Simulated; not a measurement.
Geometry optimisation, DFT PBE, scalar-relativistic, plane waves, PAW.

Input:

```yaml
crystal:
  lattice:
    - [5.048742, 0.0, 0.0]
    - [0.0, 5.048742, 0.0]
    - [0.0, 0.0, 17.379219]
  atoms:
    - { symbol: H, position: [0.42778688, 0.0, 0.05753998] }
    - { symbol: H, position: [0.07221316, 0.0, 0.05753998] }
    - { symbol: H, position: [0.92778692, 0.0, 0.05753998] }
    - { symbol: H, position: [0.5722132, 0.0, 0.05753998] }
    - { symbol: H, position: [0.42778688, 0.50000004, 0.05753998] }
    - { symbol: H, position: [0.07221316, 0.50000004, 0.05753998] }
    - { symbol: H, position: [0.92778692, 0.50000004, 0.05753998] }
    - { symbol: H, position: [0.5722132, 0.50000004, 0.05753998] }
    - { symbol: C, position: [0.25000002, 0.0, 0.09406061] }
    - { symbol: C, position: [0.75000006, 0.0, 0.09406061] }
    - { symbol: C, position: [0.25000002, 0.50000004, 0.09406061] }
    - { symbol: C, position: [0.75000006, 0.50000004, 0.09406061] }
    - { symbol: C, position: [0.25000002, 0.25000002, 0.14541505] }
    - { symbol: C, position: [0.75000006, 0.25000002, 0.14541505] }
    - { symbol: C, position: [0.25000002, 0.75000006, 0.14541505] }
    - { symbol: C, position: [0.75000006, 0.75000006, 0.14541505] }
    - { symbol: C, position: [0.0, 0.25000002, 0.19676949] }
    - { symbol: C, position: [0.50000004, 0.25000002, 0.19676949] }
    - { symbol: C, position: [0.0, 0.75000006, 0.19676949] }
    - { symbol: C, position: [0.50000004, 0.75000006, 0.19676949] }
    - { symbol: C, position: [0.0, 0.0, 0.24812392] }
    - { symbol: C, position: [0.50000004, 0.0, 0.24812392] }
    - { symbol: C, position: [0.0, 0.50000004, 0.24812392] }
    - { symbol: C, position: [0.50000004, 0.50000004, 0.24812392] }
    - { symbol: C, position: [0.25000002, 0.0969069, 0.29372436] }
    - { symbol: C, position: [0.75000006, 0.0969069, 0.29372436] }
    - { symbol: C, position: [0.25000002, 0.40309314, 0.29372436] }
    - { symbol: C, position: [0.75000006, 0.40309314, 0.29372436] }
    - { symbol: F, position: [0.75000006, 0.00291223, 0.36706014] }
    - { symbol: F, position: [0.25000002, 0.49708781, 0.36706014] }
    - { symbol: F, position: [0.75000006, 0.49708781, 0.36706014] }
    - { symbol: Cu, position: [0.91666674, 0.66569598, 0.45452092] }
basis:
  ecutwfc: 420.0
kpoints:
  mp_grid: { grid: [2, 2, 1] }
hamiltonian:
  xc: pbe
  pseudopotentials: { kind: paw, paw: { folder: soft_1 } }
scf:
  occupations: { method: gaussian, width: 0.02 }
  lower_state_search: "off"
relax:
  f_tol: 0.03
  max_steps: 60
  adjacent_minimum: "off"
  constraints: [{ sites: [0, 1, 2, 3, 4, 5, 6, 7, 8, 9, 10, 11, 12, 13, 14, 15] }]
output:
  write_density: true
  write_potential: true
  elf: true
  volumetric_format: npy
```

Run as:

```bash
$ dft run input.yaml --threads 1 --pin off --max-ram 3072MiB --backend cpu --events-out ev --progress --plain --runs-dir out
```

Problem. Where does it end, and by what steps?

Solution. The run converged. Limits of this set-up: coarse k mesh, thin slab, slab without dipole correction. After 16 steps the energy has fallen by 3.931 eV; Cu32 moved furthest, 2.35 Å. Parted: F31–Cu32. Joined: C25–Cu32.

```json
{"step": "0", "energy less start (eV)": "0.0000", "largest force component (eV/Å)": "3.861", "accepted": "yes"}
{"step": "1", "energy less start (eV)": "-1.1984", "largest force component (eV/Å)": "1.343", "accepted": "yes"}
{"step": "2", "energy less start (eV)": "-1.3478", "largest force component (eV/Å)": "0.452", "accepted": "yes"}
{"step": "3", "energy less start (eV)": "-1.4260", "largest force component (eV/Å)": "0.303", "accepted": "yes"}
{"step": "4", "energy less start (eV)": "-1.5096", "largest force component (eV/Å)": "0.426", "accepted": "yes"}
{"step": "5", "energy less start (eV)": "-1.6316", "largest force component (eV/Å)": "0.656", "accepted": "yes"}
{"step": "6", "energy less start (eV)": "-1.8256", "largest force component (eV/Å)": "0.761", "accepted": "yes"}
{"step": "7", "energy less start (eV)": "-2.0654", "largest force component (eV/Å)": "0.911", "accepted": "yes"}
{"step": "8", "energy less start (eV)": "-2.3473", "largest force component (eV/Å)": "1.075", "accepted": "yes"}
{"step": "9", "energy less start (eV)": "-2.6776", "largest force component (eV/Å)": "1.236", "accepted": "yes"}
{"step": "10", "energy less start (eV)": "-3.0508", "largest force component (eV/Å)": "1.342", "accepted": "yes"}
{"step": "11", "energy less start (eV)": "-3.4400", "largest force component (eV/Å)": "1.197", "accepted": "yes"}
{"step": "12", "energy less start (eV)": "-3.7221", "largest force component (eV/Å)": "0.729", "accepted": "yes"}
{"step": "13", "energy less start (eV)": "-3.8672", "largest force component (eV/Å)": "0.398", "accepted": "yes"}
{"step": "14", "energy less start (eV)": "-3.9238", "largest force component (eV/Å)": "0.248", "accepted": "yes"}
{"step": "15", "energy less start (eV)": "-3.9312", "largest force component (eV/Å)": "0.033", "accepted": "yes"}
{"step": "16", "energy less start (eV)": "-3.9314", "largest force component (eV/Å)": "0.012", "accepted": "yes"}
```

```xyz
32
Lattice="5.0487 0.0000 0.0000 0.0000 5.0487 0.0000 0.0000 0.0000 17.3792" Properties=species:S:1:pos:R:3
H 2.160 0.000 1.000
H 0.365 0.000 1.000
H 4.684 0.000 1.000
H 2.889 0.000 1.000
H 2.160 2.524 1.000
H 0.365 2.524 1.000
H 4.684 2.524 1.000
H 2.889 2.524 1.000
C 1.262 0.000 1.635
C 3.787 0.000 1.635
C 1.262 2.524 1.635
C 3.787 2.524 1.635
C 1.262 1.262 2.527
C 3.787 1.262 2.527
C 1.262 3.787 2.527
C 3.787 3.787 2.527
C -0.002 1.258 3.356
C 2.527 1.258 3.356
C 0.003 3.787 3.489
C 2.522 3.787 3.489
C 0.011 0.073 4.325
C 2.514 0.073 4.325
C 0.003 2.445 4.335
C 2.522 2.445 4.335
C 1.262 0.431 5.159
C 3.786 0.438 5.108
C 1.262 2.025 5.131
C 3.787 2.063 5.127
F 3.787 -0.018 6.418
F 1.262 2.500 6.477
F 3.787 2.503 6.432
Cu 6.310 4.649 6.875
```

The run took 62 s on 1 thread of AMD EPYC 9R45 (Zen 5) (shared host), peak memory 0.76 GiB.
